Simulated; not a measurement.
**Molecular dynamics of Cl2H4O2Si2**

The input (input.yaml):

```yaml
crystal:
  periodic: [false, false, false]
  atoms:
    - { symbol: Si, position_ang: [-0.089375, -0.194134, 0.42323] }
    - { symbol: O, position_ang: [0.575797, 0.076782, 1.977747] }
    - { symbol: H, position_ang: [0.827484, 1.087613, 1.998168] }
    - { symbol: Cl, position_ang: [1.272512, 0.539054, -1.07026] }
    - { symbol: Cl, position_ang: [-1.937392, 0.896611, 0.162567] }
    - { symbol: O, position_ang: [-0.267928, -1.845309, 0.25456] }
    - { symbol: Si, position_ang: [-1.830798, -2.606787, 0.123843] }
    - { symbol: H, position_ang: [-2.667761, -2.290087, 1.291174] }
    - { symbol: H, position_ang: [-2.520058, -2.204895, -1.111373] }
    - { symbol: H, position_ang: [-1.517081, -4.028848, 0.096045] }
basis:
  gaussian: { orbitals: STO-3G }
hamiltonian:
  xc: blyp
  dispersion: d4
md:
  timestep: 4.0
  n_steps: 40
  ensemble: nvt_nose_hoover
  temperature: 700.0
  initial_velocities: maxwell_boltzmann
  seed: 378814
  nose_hoover: { tau: 20.0, chain_length: 3 }
```

Launched with:

```bash
$ dft run input.yaml --threads 1 --pin off --max-ram 2048MiB --backend cpu --events-out ev --progress --plain --runs-dir out
```

It starts from a partly relaxed structure (largest force component 0.30 eV/Å).

Output, in part (warnings, step lines):

```
md step     0: t =     0.00 fs  T =   700.0 K  F+E_penalty+E_count = -44446.30849914 eV  E_kin = 0.723856 eV  conserved = -44445.58464315 eV  (23 SCF iters)
[... lines left out ...]
Error: SIGTERM received: run cancelled behind 1385 evaluations of the mean field
```

The steps, from the saved trajectory:

```tsv
time (fs)	T (K)	potential energy less start (eV)	conserved less start (meV/atom)
0.0	700	0.000	0.00
4.0	703	1.117	112.03
8.0	41218	11.216	9911.04
12.0	52550	9.144	29945.61
16.0	6974	8.039	29863.98
20.0	1915	8.484	29926.18
24.0	857	8.360	29938.54
28.0	784	8.149	29977.72
32.0	1207	10.768	30357.51
36.0	2590	12.658	30835.86
40.0	329	12.617	30695.89
44.0	254	12.563	30700.99
48.0	906	12.045	30749.69
52.0	2799	9.044	30758.95
56.0	28753	26.085	40290.79
60.0	38460	17.297	58412.64
64.0	4234	17.466	58400.50
68.0	1326	16.910	58401.71
72.0	1344	15.530	58417.79
76.0	1208	13.152	58289.36
80.0	6618	17.954	59831.45
84.0	14803	18.806	63223.35
88.0	2600	18.871	63223.34
92.0	851	18.599	63216.97
96.0	406	18.496	63220.44
100.0	220	18.433	63219.56
104.0	138	18.373	63216.89
108.0	82	18.418	63221.53
112.0	83	18.376	63221.37
116.0	112	18.282	63218.53
```

The calculation hadn't finished when its time ran out. The conserved energy changed by up to 63000 meV per atom, so the integration failed: the time step of 4 fs is too long for the fastest motions that this run met, and the later frames carry no physical meaning.

Parted: O2–H3 1.04 → 14.15 Å, Si7–H8 1.47 → 7.51 Å, Si7–H9 1.47 → 12.29 Å. It ends as Cl2HO2Si2 + H + H + H. Pairs count as bonded within 1.25 times the sum of covalent radii (0.12 Å more for H–H).

Last frame:

```xyz
10
Properties=species:S:1:pos:R:3
Si -0.071 -0.195 0.483
O 0.405 -0.424 2.065
H 6.134 12.509 2.451
Cl 1.260 0.533 -1.034
Cl -1.919 0.899 0.153
O -0.329 -1.850 0.010
Si -1.661 -2.818 0.318
H -6.750 -0.028 5.086
H -6.242 -1.767 -11.041
H -0.788 -4.094 0.260
```

The run took 14 min on 1 thread of Arm Neoverse V2, with other jobs on the host, peak memory 0.1 GiB.
